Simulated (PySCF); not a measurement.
C₂H₇BCl₂O, singlet, at a GFN2-xTB geometry; HF/6-31G, IEF-PCM(dichloromethane) (PySCF).

The PySCF input:
```python
from pyscf import gto, scf, solvent

mol = gto.M(
    atom='''
B    -0.35312927    0.17056946    0.66519594
H    -0.96352589   -0.23352411    1.59116942
Cl    0.95636370    1.32317402    1.12767853
Cl   -1.42130940    0.79026756   -0.67948679
C     1.25768868   -0.80448424   -1.07851363
O     0.42578588   -1.11486999    0.04386230
C    -0.45272630   -2.20141183   -0.24424866
H     0.65155146   -0.50770867   -1.93754606
H     1.90022948    0.02261953   -0.78029862
H     1.86073891   -1.68055737   -1.31812451
H     0.14099387   -3.05574433   -0.57149466
H    -1.17412025   -1.92158249   -1.01614148
H    -0.98220553   -2.45052042    0.67287216
''',
    basis='6-31g',
    verbose=4,
)

mf = scf.RHF(mol)
mf = mf.PCM()
mf.with_solvent.method = 'IEF-PCM'
mf.with_solvent.eps = 8.93
mf.with_solvent.r_probe = 0.5
mf.kernel()
mf.analyze()
```

Output, abridged:

```
PySCF version 2.14.0

[INPUT] verbose = 4
[INPUT] num. atoms = 13
[INPUT] num. electrons = 66
[INPUT] charge = 0
[INPUT] spin (= nelec alpha-beta = 2S) = 0
[INPUT] symmetry False subgroup None
[INPUT] Mole.unit = angstrom
[INPUT] Symbol           X                Y                Z      unit          X                Y                Z       unit  Magmom
[INPUT]  1 B     -0.353129270000   0.170569460000   0.665195940000 AA   -0.667317606868   0.322329564615   1.257038145773 Bohr   0.0
[INPUT]  2 H     -0.963525890000  -0.233524110000   1.591169420000 AA   -1.820800046028  -0.441296611383   3.006874421583 Bohr   0.0
[INPUT]  3 Cl     0.956363700000   1.323174020000   1.127678530000 AA    1.807265468476   2.500436512940   2.131003578252 Bohr   0.0
[INPUT]  4 Cl    -1.421309400000   0.790267560000  -0.679486790000 AA   -2.685885504270   1.493389253528  -1.284043938360 Bohr   0.0
[INPUT]  5 C      1.257688680000  -0.804484240000  -1.078513630000 AA    2.376687155166  -1.520254885129  -2.038095382310 Bohr   0.0
[INPUT]  6 O      0.425785880000  -1.114869990000   0.043862300000 AA    0.804618700907  -2.106798945597   0.082887734194 Bohr   0.0
[INPUT]  7 C     -0.452726300000  -2.201411830000  -0.244248660000 AA   -0.855528716388  -4.160065446078  -0.461563073692 Bohr   0.0
[INPUT]  8 H      0.651551460000  -0.507708670000  -1.937546060000 AA    1.231253815461  -0.959430337367  -3.661431407130 Bohr   0.0
[INPUT]  9 H      1.900229480000   0.022619530000  -0.780298620000 AA    3.590913291025   0.042744716766  -1.474550687176 Bohr   0.0
[INPUT] 10 H      1.860738910000  -1.680557370000  -1.318124510000 AA    3.516286929222  -3.175793165919  -2.490894321977 Bohr   0.0
[INPUT] 11 H      0.140993870000  -3.055744330000  -0.571494660000 AA    0.266439799543  -5.774519890393  -1.079968389051 Bohr   0.0
[INPUT] 12 H     -1.174120250000  -1.921582490000  -1.016141480000 AA   -2.218765709806  -3.631264631860  -1.920229101010 Bohr   0.0
[INPUT] 13 H     -0.982205530000  -2.450520420000   0.672872160000 AA   -1.856099449733  -4.630812456454   1.271544099245 Bohr   0.0

nuclear repulsion = 376.659909536936
number of shells = 48
number of NR pGTOs = 208
number of NR cGTOs = 76
basis = 6-31g
ecp = {}

******** <class 'pyscf.solvent._attach_solvent.PCMRHF'> ********
method = PCMRHF
initial guess = minao
damping factor = 0
level_shift factor = 0
DIIS = <class 'pyscf.scf.diis.CDIIS'>
diis_start_cycle = 1
diis_space = 8
diis_damp = 0
SCF conv_tol = 1e-09
SCF conv_tol_grad = None
SCF max_cycles = 50
direct_scf = True
direct_scf_tol = 1e-13
******** <class 'pyscf.solvent.pcm.PCM'> (In testing) ********

WARN: PCM is an experimental feature. It is still in testing.
Features and APIs may be changed in the future.

lebedev_order = 29 (302 grids per sphere)
eps = 8.93
frozen = False
Set gradient conv threshold to 3.16228e-05
Initial guess from minao.
PCM E_diel = -4.81093069243621e-05
Solvent Energy = -4.81093069243621e-05
init E= -1099.30087079771
  HOMO = -0.350714376923262  LUMO = 0.143802356922755  gap/eV = 13.45649
PCM E_diel = -0.012028304683942
Solvent Energy = -0.012028304683942
cycle= 1 E= -1098.17625842577  delta_E= 1.12  |g|= 0.495  |ddm|= 3.02
  HOMO = -0.410129326031009  LUMO = 0.16009549310761  gap/eV = 15.51661
PCM E_diel = -0.00928372032295086
Solvent Energy = -0.00928372032295086
cycle= 2 E= -1098.26052127148  delta_E= -0.0843  |g|= 0.182  |ddm|= 1.02
  HOMO = -0.425013424021632  LUMO = 0.209746129346465  gap/eV = 17.27269
PCM E_diel = -0.00965980955097118
Solvent Energy = -0.00965980955097118
cycle= 3 E= -1098.27015604755  delta_E= -0.00963  |g|= 0.0331  |ddm|= 0.262
  HOMO = -0.424285945084236  LUMO = 0.210436010243648  gap/eV = 17.27166
PCM E_diel = -0.00959229958405612
Solvent Energy = -0.00959229958405612
cycle= 4 E= -1098.27079248019  delta_E= -0.000636  |g|= 0.00571  |ddm|= 0.0874
  HOMO = -0.424624400805761  LUMO = 0.210556559048682  gap/eV = 17.28415
PCM E_diel = -0.00959297869640508
Solvent Energy = -0.00959297869640508
cycle= 5 E= -1098.2708102256  delta_E= -1.77e-05  |g|= 0.00287  |ddm|= 0.0162
  HOMO = -0.424600741118701  LUMO = 0.210420223543792  gap/eV = 17.27980
PCM E_diel = -0.00959263394694931
Solvent Energy = -0.00959263394694931
cycle= 6 E= -1098.27081272517  delta_E= -2.5e-06  |g|= 0.000482  |ddm|= 0.00488
  HOMO = -0.424537591447249  LUMO = 0.210482607095137  gap/eV = 17.27978
PCM E_diel = -0.00959069349365423
Solvent Energy = -0.00959069349365423
cycle= 7 E= -1098.27081288522  delta_E= -1.6e-07  |g|= 0.0001  |ddm|= 0.00174
  HOMO = -0.424561519506009  LUMO = 0.210475338354529  gap/eV = 17.28023
PCM E_diel = -0.00959015907624249
Solvent Energy = -0.00959015907624249
cycle= 8 E= -1098.27081289247  delta_E= -7.25e-09  |g|= 2.42e-05  |ddm|= 0.000307
  HOMO = -0.424555450525033  LUMO = 0.210475756054577  gap/eV = 17.28008
PCM E_diel = -0.00959001711169938
Solvent Energy = -0.00959001711169938
cycle= 9 E= -1098.27081289283  delta_E= -3.62e-10  |g|= 5.15e-06  |ddm|= 5.91e-05
  HOMO = -0.424555898530515  LUMO = 0.210475984044149  gap/eV = 17.28010
PCM E_diel = -0.00959000874591595
Solvent Energy = -0.00959000874591595
Extra cycle  E= -1098.27081289285  delta_E= -1.77e-11  |g|= 2.03e-06  |ddm|= 1.18e-05
converged SCF energy = -1098.27081289285
**** SCF Summaries ****
Total Energy =                       -1098.270812892852518
Nuclear Repulsion Energy =             376.659909536935572
One-electron Energy =                -2263.374167173269598
Two-electron Energy =                  788.453034752227381
Two-electron Coulomb Energy =          868.635732404678379
DFT Exchange-Correlation Energy =      -80.182697652450997
HOMO-LUMO gap [eV] =                    17.280097691746501
**** MO energy ****
MO #1   energy= -104.788550180913  occ= 2
MO #2   energy= -104.786384761693  occ= 2
MO #3   energy= -20.6843618632363  occ= 2
MO #4   energy= -11.3203061815802  occ= 2
MO #5   energy= -11.3154957192304  occ= 2
MO #6   energy= -10.5327560459876  occ= 2
MO #7   energy= -10.5308936731814  occ= 2
MO #8   energy= -8.00108082177385  occ= 2
MO #9   energy= -7.99928712409546  occ= 2
MO #10  energy= -7.99783688346106  occ= 2
MO #11  energy= -7.99755135871516  occ= 2
MO #12  energy= -7.99590449589433  occ= 2
MO #13  energy= -7.99564456729158  occ= 2
MO #14  energy= -7.70499353290788  occ= 2
MO #15  energy= -1.49754432963243  occ= 2
MO #16  energy= -1.11883335044744  occ= 2
MO #17  energy= -1.07380894262029  occ= 2
MO #18  energy= -1.03475372470993  occ= 2
MO #19  energy= -0.95239063189139  occ= 2
MO #20  energy= -0.787289311233325 occ= 2
MO #21  energy= -0.734821152711553 occ= 2
MO #22  energy= -0.712416671382672 occ= 2
MO #23  energy= -0.653026881156039 occ= 2
MO #24  energy= -0.606465140161784 occ= 2
MO #25  energy= -0.580204100413873 occ= 2
MO #26  energy= -0.577160883385592 occ= 2
MO #27  energy= -0.55182917978172  occ= 2
MO #28  energy= -0.532887849453341 occ= 2
MO #29  energy= -0.50175010088421  occ= 2
MO #30  energy= -0.463508345105775 occ= 2
MO #31  energy= -0.44396781225816  occ= 2
MO #32  energy= -0.426398041959883 occ= 2
MO #33  energy= -0.424555898530515 occ= 2
MO #34  energy= 0.210475984044149  occ= 0
MO #35  energy= 0.228249247256613  occ= 0
MO #36  energy= 0.252247844503962  occ= 0
MO #37  energy= 0.259124673140006  occ= 0
MO #38  energy= 0.27441606086043   occ= 0
MO #39  energy= 0.283678336867195  occ= 0
MO #40  energy= 0.288781908314927  occ= 0
MO #41  energy= 0.302124583812306  occ= 0
 ** Mulliken pop on meta-lowdin orthogonal AOs  **
 ** Mulliken pop  **
 ** Mulliken atomic charges  **
charge of    0B =      0.06342
charge of    1H =      0.00543
charge of    2Cl =     -0.22010
charge of    3Cl =     -0.24589
charge of    4C =     -0.09097
charge of    5O =     -0.26583
charge of    6C =     -0.08205
charge of    7H =      0.13279
charge of    8H =      0.15263
charge of    9H =      0.13488
charge of   10H =      0.13610
charge of   11H =      0.13383
charge of   12H =      0.14576
Dipole moment(X, Y, Z, Debye):  1.36357, -6.85798, -2.88729
```
